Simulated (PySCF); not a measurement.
Predicted microwave data (PBE0/pcSseg-1 in PySCF (dipole) on a GFN2-xTB geometry, gas phase) for one isomer of C6H5NO:

| Quantity | Value |
| --- | --- |
| Rotational constants | A = 5457, B = 1630, C = 1255 MHz |
| Dipole components | \|μa\| = 3.71 D, \|μb\| = 0.78 D, \|μc\| = 0.00 D |
| Inertial defect | 0.00 u·Å² |
| κ | -0.82 |

**Question.** Which structure is it? (One computed conformer of each.)
A. `[CH2:1]=[C:2]([C:3]#[N:4])[C:5]([CH3:6])=[C:7]=[O:8]` with C1–C2–C5–C6 0°
B. `[O:1]=[CH:2][c:3]1[cH:4][cH:5][cH:6][cH:7][n:8]1` with O1–C2–C3–C4 0°
C. `CC(=O)C#CCC#N`

**Answer.** B. It is O=Cc1ccccn1, an asymmetric top, point group Cs. The candidates at the same level (rigid rotor, commonest isotopes):

```json
{"SMILES": "O=Cc1ccccn1", "A (MHz)": "5457", "B (MHz)": "1630", "C (MHz)": "1255", "μa (D)": "3.71", "μb (D)": "0.78", "μc (D)": "0.00", "Δ (u·Å²)": "0.00", "point group": "Cs", "rotor": "asymmetric top"}
{"SMILES": "CC(=O)C#CCC#N", "A (MHz)": "5367", "B (MHz)": "875.4", "C (MHz)": "759.8", "μa (D)": "0.53", "μb (D)": "1.00", "μc (D)": "0.00", "Δ (u·Å²)": "-6.32", "point group": "Cs", "rotor": "near-prolate asymmetric top"}
{"SMILES": "C=C(C#N)C(C)=C=O", "A (MHz)": "2536", "B (MHz)": "2086", "C (MHz)": "1153", "μa (D)": "2.15", "μb (D)": "4.41", "μc (D)": "0.00", "Δ (u·Å²)": "-3.17", "point group": "Cs", "rotor": "asymmetric top"}
```

`CC(=O)C#CCC#N` has B 46 % too low; `C=C(C#N)C(C)=C=O` has A 54 % too low. In the right answer the mirror of this Cs structure is the ab plane, so μc vanishes by symmetry. No structure here is proved a minimum.

Timing: 3 timed runs behind this (PBE0/pcSseg-1 NMR shielding; inputs of 13 atoms) took 12 to 33 s of wall time each, on one thread of AMD EPYC 9R45 or Intel Xeon Platinum 8488C (where recorded). Some hosts were shared with other jobs.
